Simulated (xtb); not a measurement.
xtb input (GFN1-xTB):

```bash
xtb mol.xyz --gfn 1 --sp --chrg 1 --uhf 0
```
mol.xyz:
```
19

C      3.24006760     0.13599827    -0.06355691
C      1.90269707    -0.42678872     0.40558890
C      0.71582980     0.29185486    -0.23822641
C     -0.62961883    -0.28104514     0.24745518
C     -1.74751904     0.45324202    -0.41922968
O     -3.10284405    -0.12618422     0.13506379
H      3.35483581     0.03543161    -1.14460053
H      4.06838204    -0.39176903     0.40865056
H      3.33398185     1.19427245     0.18759025
H      1.82551154    -0.34236717     1.49330429
H      1.84643344    -1.49376747     0.17097681
H      0.78196172     0.20421545    -1.32653039
H      0.76254538     1.35862925    -0.00173037
H     -0.70564547    -0.17524553     1.33148346
H     -0.67306013    -1.34651574    -0.00105063
H     -1.80715886     0.31422619    -1.49586046
H     -1.83354116     1.49839514    -0.13699471
H     -3.11678443    -1.10139733     0.14677807
H     -3.90344902     0.21579799    -0.30471309
```

Output:

```
-----------------------------------------------------------
     |                   =====================                   |
     |                           x T B                           |
     |                   =====================                   |
     |                         S. Grimme                         |
     |          Mulliken Center for Theoretical Chemistry        |
     |                    University of Bonn                     |
      -----------------------------------------------------------

   xtb is free software: you can redistribute it and/or modify it under
   the terms of the GNU Lesser General Public License as published by
   the Free Software Foundation, either version 3 of the License, or
   (at your option) any later version.

   xtb is distributed in the hope that it will be useful,
   but WITHOUT ANY WARRANTY; without even the implied warranty of
   MERCHANTABILITY or FITNESS FOR A PARTICULAR PURPOSE.  See the
   GNU Lesser General Public License for more details.

   Cite this work as:
   * C. Bannwarth, E. Caldeweyher, S. Ehlert, A. Hansen, P. Pracht,
     J. Seibert, S. Spicher, S. Grimme, WIREs Comput. Mol. Sci., 2020, 11,
     e01493. DOI: 10.1002/wcms.1493

   for GFN2-xTB:
   * C. Bannwarth, S. Ehlert and S. Grimme., J. Chem. Theory Comput., 2019,
     15, 1652-1671. DOI: 10.1021/acs.jctc.8b01176
   for GFN1-xTB:
   * S. Grimme, C. Bannwarth, P. Shushkov, J. Chem. Theory Comput., 2017,
     13, 1989-2009. DOI: 10.1021/acs.jctc.7b00118
   for GFN0-xTB:
   * P. Pracht, E. Caldeweyher, S. Ehlert, S. Grimme, ChemRxiv, 2019, preprint.
     DOI: 10.26434/chemrxiv.8326202.v1
   for GFN-FF:
   * S. Spicher and S. Grimme, Angew. Chem. Int. Ed., 2020, 59, 15665-15673.
     DOI: 10.1002/anie.202004239

   for ALPB and GBSA implicit solvation:
   * S. Ehlert, M. Stahn, S. Spicher, S. Grimme, J. Chem. Theory Comput.,
     2021, 17, 4250-4261. DOI: 10.1021/acs.jctc.1c00471

   for ddCOSMO and CPCM-X implicit solvation:
   * M. Stahn, S. Ehlert, S. Grimme, J. Phys. Chem. A,
     2023, XX, XXXX-XXXX. DOI: 10.1021/acs.jpca.3c04382

   for DFT-D4:
   * E. Caldeweyher, C. Bannwarth and S. Grimme, J. Chem. Phys., 2017,
     147, 034112. DOI: 10.1063/1.4993215
   * E. Caldeweyher, S. Ehlert, A. Hansen, H. Neugebauer, S. Spicher,
     C. Bannwarth and S. Grimme, J. Chem. Phys., 2019, 150, 154122.
     DOI: 10.1063/1.5090222
   * E. Caldeweyher, J.-M. Mewes, S. Ehlert and S. Grimme, Phys. Chem. Chem. Phys.
     2020, 22, 8499-8512. DOI: 10.1039/D0CP00502A

   for sTDA-xTB:
   * S. Grimme and C. Bannwarth, J. Chem. Phys., 2016, 145, 054103.
     DOI: 10.1063/1.4959605

   in the mass-spec context:
   * V. Asgeirsson, C. Bauer and S. Grimme, Chem. Sci., 2017, 8, 4879.
[...]

           -------------------------------------------------
          |                Property Printout                |
           -------------------------------------------------

    * Orbital Energies and Occupations

         #    Occupation            Energy/Eh            Energy/eV
      -------------------------------------------------------------
         1        2.0000           -1.0877552             -29.5993
       ...           ...                  ...                  ...
         7        2.0000           -0.7850100             -21.3612
         8        2.0000           -0.7571408             -20.6028
         9        2.0000           -0.7537628             -20.5109
        10        2.0000           -0.7311221             -19.8948
        11        2.0000           -0.7085571             -19.2808
        12        2.0000           -0.7041758             -19.1616
        13        2.0000           -0.6774188             -18.4335
        14        2.0000           -0.6673658             -18.1599
        15        2.0000           -0.6444944             -17.5376
        16        2.0000           -0.6308310             -17.1658
        17        2.0000           -0.6106656             -16.6171
        18        2.0000           -0.5987194             -16.2920
        19        2.0000           -0.5923031             -16.1174 (HOMO)
        20                         -0.4277462             -11.6396 (LUMO)
        21                         -0.3536877              -9.6243
        22                         -0.3267148              -8.8904
        23                         -0.2965095              -8.0684
        24                         -0.2833185              -7.7095
        25                         -0.2721392              -7.4053
        26                         -0.2413896              -6.5685
        27                         -0.2374565              -6.4615
        28                         -0.2249218              -6.1204
        29                         -0.2164505              -5.8899
        30                         -0.2054806              -5.5914
       ...                                ...                  ...
        50                          0.3597857               9.7903
      -------------------------------------------------------------
                  HL-Gap            0.1645569 Eh            4.4778 eV
             Fermi-level           -0.5100246 Eh          -13.8785 eV

  Mulliken/CM5 charges         n(s)   n(p)   n(d)
     1C    -0.08329 -0.23462   1.008  3.075  0.000
     2C    -0.03599 -0.14887   1.029  3.007  0.000
     3C    -0.04182 -0.15289   1.036  3.006  0.000
     4C    -0.06383 -0.17289   1.036  3.028  0.000
     5C     0.18755  0.09019   1.072  2.740  0.000
     6O    -0.44134 -0.80390   1.694  4.747  0.000
     7H     0.04073  0.09229   0.959  0.000  0.000
     8H     0.05565  0.10692   0.944  0.000  0.000
     9H     0.04151  0.09307   0.958  0.000  0.000
    10H     0.03751  0.09252   0.962  0.000  0.000
    11H     0.03566  0.09063   0.964  0.000  0.000
    12H     0.04086  0.09661   0.959  0.000  0.000
    13H     0.04348  0.09929   0.957  0.000  0.000
    14H     0.06800  0.12563   0.932  0.000  0.000
    15H     0.05267  0.10974   0.947  0.000  0.000
    16H     0.07681  0.13804   0.923  0.000  0.000
    17H     0.09469  0.15730   0.905  0.000  0.000
    18H     0.44187  0.60733   0.558  0.000  0.000
    19H     0.44930  0.61364   0.551  0.000  0.000

Wiberg/Mayer (AO) data.
largest (>0.10) Wiberg bond orders for each atom

 ---------------------------------------------------------------------------
     #   Z sym  total        # sym  WBO       # sym  WBO       # sym  WBO
 ---------------------------------------------------------------------------
     1   6 C    3.992 --     2 C    1.015     7 H    0.986     9 H    0.986
                             8 H    0.982
     2   6 C    3.990 --     1 C    1.015     3 C    0.999    11 H    0.979
                            10 H    0.979
     3   6 C    3.979 --     2 C    0.999    12 H    0.978    13 H    0.978
                             4 C    0.971
     4   6 C    3.973 --     5 C    1.026    14 H    0.972    15 H    0.972
                             3 C    0.971
     5   6 C    3.709 --     4 C    1.026    16 H    0.978    17 H    0.974
                             6 O    0.693
     6   8 O    2.294 --    18 H    0.788    19 H    0.786     5 C    0.693
     7   1 H    1.000 --     1 C    0.986
     8   1 H    0.999 --     1 C    0.982
     9   1 H    1.000 --     1 C    0.986
    10   1 H    1.002 --     2 C    0.979
    11   1 H    1.003 --     2 C    0.979
    12   1 H    1.002 --     3 C    0.978
    13   1 H    1.002 --     3 C    0.978
    14   1 H    1.000 --     4 C    0.972
    15   1 H    1.002 --     4 C    0.972
    16   1 H    1.001 --     5 C    0.978
    17   1 H    1.000 --     5 C    0.974
    18   1 H    0.815 --     6 O    0.788
    19   1 H    0.803 --     6 O    0.786
 ---------------------------------------------------------------------------

Topologies differ in total number of bonds
Writing topology from bond orders to xtbtopo.mol

 dipole moment from electron density (au)
     X       Y       Z
  -4.6723  -0.3993  -0.6608  total (Debye):   12.037

           -------------------------------------------------
          | TOTAL ENERGY              -21.791919816469 Eh   |
          | GRADIENT NORM               0.031900550087 Eh/α |
          | HOMO-LUMO GAP               4.477822154233 eV   |
           -------------------------------------------------

------------------------------------------------------------------------
Note: The following floating-point exceptions are signalling: IEEE_DENORMAL
normal termination of xtb
------------------------------------------------------------------------
 total:
 SCF:
```
